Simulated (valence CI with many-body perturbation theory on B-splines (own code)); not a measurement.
**Og104+: E2, M1, M2 decay**

Computed by relativistic CI+MBPT: four valence electrons over a frozen Dirac-Fock core [Ne], radial functions for each j: 11 s, 11 p, 9 d, 7 f, 5 g, 2 h, 1 i, with the one-electron correlation potential Σ1, the two-electron term Σ2, the three-electron term Σ3, Breit, model QED; selected CI, second order for the rest (own B-spline code, finite nucleus).

No measured spectrum was set against this ion. As an estimate, large intervals hold to a few tenths of a per cent, small ones and those within an open d or f shell to about a per cent. The start configuration was taken from a lighter ion of the sequence.

Lines 1 to 41 of 41 in falling wavelength, among levels below 9969.0 eV, chosen from the decays that carry over 1 % of a level's rate. Wavelengths and rates use the calculated energies. Electric multipoles are in the length gauge, E1 and E2 with the static RPA response of the core. Weak lines are less certain than strong ones. Lines between different terms over intervals too small for the method are left out, as are lines whose strength nearly cancels. The highest levels of a list are the least certain.

Levels are named by their leading jj configuration (3d3/2^4 stands for four electrons in 3d with j = 3/2), which in mixed levels can hold well under half, so a name can repeat and another be missing. Letters in brackets count levels of one name in rising energy.

```
λ vac (Å)                           Upper                       Lower  Type   A (s⁻¹)  Branch %
    18.10      (3s 3p1/2 3p3/2 3d5/2) J=5  (3s 3p1/2 3p3/2 3d3/2) J=4    M1  1.85e+09       1.8
    3.098  (3s 3p1/2 3p3/2 3d5/2) J=4 [a]      (3s 3p1/2^2 3d5/2) J=3    M1  2.62e+11      11.4
    3.079  (3s 3p1/2 3p3/2 3d5/2) J=3 [a]      (3s 3p1/2^2 3d5/2) J=2    M1  1.12e+11       1.3
    3.078  (3s 3p1/2 3p3/2 3d3/2) J=3 [a]      (3s 3p1/2^2 3d3/2) J=2    M1  1.35e+11       1.3
    3.076  (3s 3p1/2 3p3/2 3d3/2) J=0 [a]      (3s 3p1/2^2 3d3/2) J=1    M1  2.63e+11       4.1
    3.074  (3s 3p1/2 3p3/2 3d3/2) J=1 [a]      (3s 3p1/2^2 3d3/2) J=1    M1  2.54e+11       2.9
    3.068      (3s 3p1/2 3p3/2 3d5/2) J=5      (3s 3p1/2^2 3d5/2) J=3    E2  6.31e+10      59.9
    3.058  (3s 3p1/2 3p3/2 3d5/2) J=1 [a]      (3s 3p1/2^2 3d5/2) J=2    M1  2.38e+11       2.4
    3.056  (3s 3p1/2 3p3/2 3d5/2) J=3 [a]      (3s 3p1/2^2 3d5/2) J=3    M1  1.78e+11       2.1
    3.054      (3s 3p1/2 3p3/2 3d3/2) J=4      (3s 3p1/2^2 3d3/2) J=2    E2  6.95e+10      11.9
    3.052          (3s^2 3p3/2 3d5/2) J=4      (3s^2 3p1/2 3d5/2) J=3    M1  2.46e+11      40.0
    3.052          (3s^2 3p3/2 3d5/2) J=4      (3s^2 3p1/2 3d5/2) J=3    E2  2.61e+10       4.2
    3.047          (3s^2 3p3/2 3d5/2) J=4      (3s^2 3p1/2 3d5/2) J=2    E2  4.93e+10       8.0
    3.044          (3s^2 3p1/2 3p3/2) J=1          (3s^2 3p1/2^2) J=0    M1  3.25e+11     100.0
    3.036          (3s^2 3p3/2 3d5/2) J=2      (3s^2 3p1/2 3d5/2) J=3    E2  6.40e+10       1.4
    3.036          (3s^2 3p3/2 3d5/2) J=2      (3s^2 3p1/2 3d5/2) J=3    M1  5.45e+10       1.2
    3.035          (3s^2 3p1/2 3p3/2) J=2          (3s^2 3p1/2^2) J=0    E2  6.39e+10     100.0
    3.032          (3s^2 3p3/2 3d5/2) J=2      (3s^2 3p1/2 3d5/2) J=2    M1  1.91e+11       4.2
    3.027              (3s^2 3p3/2^2) J=2      (3s^2 3p1/2 3p3/2) J=2    M1  2.46e+11      16.7
    3.027              (3s^2 3p3/2^2) J=2      (3s^2 3p1/2 3p3/2) J=2    E2  1.12e+11       7.6
    3.017              (3s^2 3p3/2^2) J=2      (3s^2 3p1/2 3p3/2) J=1    M1  2.46e+11      16.7
    3.017              (3s^2 3p3/2^2) J=2      (3s^2 3p1/2 3p3/2) J=1    E2  4.82e+10       3.3
    3.013          (3s^2 3p3/2 3d5/2) J=3      (3s^2 3p1/2 3d5/2) J=3    M1  1.35e+11       1.4
    3.009          (3s^2 3p3/2 3d5/2) J=3      (3s^2 3p1/2 3d5/2) J=2    M1  1.09e+11       1.1
    2.999              (3s^2 3p3/2^2) J=0      (3s^2 3p1/2 3p3/2) J=2    E2  1.64e+11      13.1
    2.997          (3s^2 3p3/2 3d5/2) J=1      (3s^2 3p1/2 3d5/2) J=3    E2  7.85e+10       1.1
    2.993          (3s^2 3p3/2 3d5/2) J=1      (3s^2 3p1/2 3d5/2) J=2    M1  2.48e+11       3.5
    2.990              (3s^2 3p3/2^2) J=0      (3s^2 3p1/2 3p3/2) J=1    M1  5.04e+11      40.4
    2.841      (3s 3p1/2 3p3/2 3d5/2) J=5      (3s^2 3p1/2 3d5/2) J=3    M2  2.94e+09       2.8
    2.817          (3s 3p1/2^2 3p3/2) J=2          (3s^2 3p1/2^2) J=0    M2  3.07e+09       4.3
    2.584      (3s 3p1/2 3p3/2 3d3/2) J=4      (3s^2 3p1/2 3p3/2) J=2    E2  1.11e+11      19.1
    2.570          (3s 3p1/2^2 3d3/2) J=2          (3s^2 3p1/2^2) J=0    E2  1.38e+11      52.4
    2.565           (3p1/2^2 3d3/2^2) J=2      (3s 3p1/2^2 3d3/2) J=2    E2  2.51e+11       5.7
    2.557           (3p1/2^2 3d3/2^2) J=2      (3s 3p1/2^2 3d3/2) J=1    E2  1.16e+11       2.7
    2.538           (3p1/2^2 3d3/2^2) J=0      (3s 3p1/2^2 3d3/2) J=2    E2  3.93e+11      28.1
    2.249  (3s 3p1/2 3p3/2 3d5/2) J=3 [a]      (3s^2 3p1/2 3p3/2) J=1    E2  1.63e+11       1.9
    2.243  (3s 3p1/2 3p3/2 3d5/2) J=1 [a]      (3s^2 3p1/2 3p3/2) J=2    E2  9.95e+10       1.0
    2.243  (3s 3p1/2 3p3/2 3d5/2) J=4 [b]      (3s^2 3p1/2 3p3/2) J=2    E2  3.17e+11       1.4
    2.238  (3s 3p1/2 3p3/2 3d5/2) J=1 [a]      (3s^2 3p1/2 3p3/2) J=1    E2  3.50e+11       3.6
    2.231          (3s 3p1/2^2 3d5/2) J=2          (3s^2 3p1/2^2) J=0    E2  4.70e+11       9.2
    2.222      (3s 3p1/2 3p3/2 3d5/2) J=0      (3s^2 3p1/2 3p3/2) J=2    E2  4.58e+11       3.2
```

The calculation behind this needed 3.8 min of wall time on one thread of Arm Neoverse V2. The host was shared, so the time is rough.
